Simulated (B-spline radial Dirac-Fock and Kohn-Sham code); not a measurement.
# How core holes in U⁴⁺ decay

System: uranium as U⁴⁺ in the configuration [Rn] 5f2.

The run's input, task.json:

```json
{"items": [{
  "Z": 92,
  "q": 4,
  "cfg": [[1, 0, 2], [2, 0, 2], [2, 1, 6], [3, 0, 2], [3, 1, 6], [3, 2, 10], [4, 0, 2], [4, 1, 6], [4, 2, 10], [4, 3, 14], [5, 0, 2], [5, 1, 6], [5, 2, 10], [5, 3, 2], [6, 0, 2], [6, 1, 6]],
  "A": 238,
  "rrms": 5.8571,
  "do": ["binding", "quiet", "decay"],
  "holes": ["K", "L1", "L2", "L3", "M1", "M2", "M3", "M4", "M5", "N1", "N2", "N3", "N4", "N5", "N6", "N7"]
}]}
```

Command: `python xray_run.py task.json out`

Calculated with a B-spline atomic structure program, using independent-particle rates on relativistic LDA orbitals of the hole state (multipoles up to L = 3, Coulomb Auger matrix elements, transition energies from Dirac-Fock).

Partial widths are in eV. Coster-Kronig decay leaves a hole in the same principal shell; its rates are the weakest part of the model, often 1.5 to 2.5 times too large and more for N holes. Holes without an open Auger channel, or with an unreliable SCF state, are not listed.

```csv
hole,radiative,Auger,Coster-Kronig,total,fluorescence yield,lifetime (fs)
K (1s),90.9,2.06,0,92.9,0.978,0.00708
L1 (2s),2.46,2.24,11.6,16.3,0.151,0.0404
L2 (2p1/2),4.24,3.11,1.17,8.52,0.497,0.0772
L3 (2p3/2),3.58,4.59,0,8.17,0.438,0.0806
M1 (3s),0.116,1.64,17.7,19.5,0.00595,0.0338
M2 (3p1/2),0.126,1.75,12.8,14.7,0.00854,0.0447
M3 (3p3/2),0.140,2.43,8.22,10.8,0.0130,0.0610
M4 (3d3/2),0.179,3.30,0.0687,3.55,0.0504,0.185
M5 (3d5/2),0.166,3.53,0,3.70,0.0449,0.178
N1 (4s),0.00666,0.429,9.78,10.2,0.000652,0.0645
N2 (4p1/2),0.00830,0.466,12.5,13.0,0.000640,0.0508
N3 (4p3/2),0.00588,0.528,7.62,8.15,0.000721,0.0807
N4 (4d3/2),0.00403,0.636,4.84,5.48,0.000736,0.120
N5 (4d5/2),0.00311,0.728,5.24,5.97,0.000522,0.110
N6 (4f5/2),0.000121,0.201,0,0.202,0.000601,3.27
N7 (4f7/2),0.000110,0.232,0,0.232,0.000474,2.83
```
